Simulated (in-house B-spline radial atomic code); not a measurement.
# PBE hybrid excitations of No

Method: PBE hybrid with 0.3 exact exchange. Computed with a B-spline radial code for spherical atoms: linear response of the closed shell [Rn] 5f14 7s2 with the functional's adiabatic kernel; scalar-relativistic (spin-free one-electron X2C), finite nucleus, no spin-orbit coupling, no double excitations, S, P, D and F terms only; shells from n = 5 respond. Only terms of natural parity with L up to 3 were computed.

Spin-orbit coupling is strong here, so these LS terms don't match observed levels.

Command:
```bash
python run_td.py task.json out
```
Settings (radii: box in bohr, nucleus in fm):
```
Z                        102
electrons                102
configuration            [Rn] 5f14 7s2
hamiltonian              x2c
method                   pbeh
box_radius               75
exact_exchange_fraction  0.3
rms_radius               5.89892
intervals                76
```

Run time, properties included: 7 s on 1 thread of Arm Neoverse N1, on a shared host.

The lowest states, in the order of their Tamm-Dancoff energies; the method's threshold (minus the highest occupied level) is 4.760 eV. Labels give the largest channel, * marks a mixed state, and oscillator strengths are full-response dipole values. Semilocal kernels can invert the small singlet-triplet splittings of Rydberg terms. Energies in eV:

```tsv
state	full response	Tamm-Dancoff	oscillator strength
7s → 7p 3P	2.567	2.650	-
7s → 6d 3D	3.120	3.196	-
7s → 7p 1P	?	?	?
7s → 6d 1D	3.893	3.915	-
7s → 8s 3S	3.977	3.982	-
7s → 8s 1S	4.161	4.169	-
7s → 8p 3P	4.478	4.481	-
7s → 8p 1P	?	?	?
```

(1) Where does 7s → 7p 1P lie?

(2) Where does 7s → 8p 1P lie?

(3) How large is the singlet-triplet splitting of 7s → 7p (P terms) in Tamm-Dancoff?

(4) What polarisabilities and dispersion coefficient does the method give?

## Answers

(1) At 3.497 eV in full response, 3.559 eV in Tamm-Dancoff, oscillator strength 1.69.

(2) At 4.526 eV in full response, 4.530 eV in Tamm-Dancoff, oscillator strength 0.062.

(3) 0.909 eV, from the unrounded values.

(4) Dipole 123 bohr³, quadrupole 2334 bohr⁵, C6 1731 hartree·bohr⁶ for two such species. Recommended dipole value: 110 ± 6 bohr³ (Schwerdtfeger and Nagle, table of static dipole polarizabilities (2023 update)), which includes relativity and correlation.
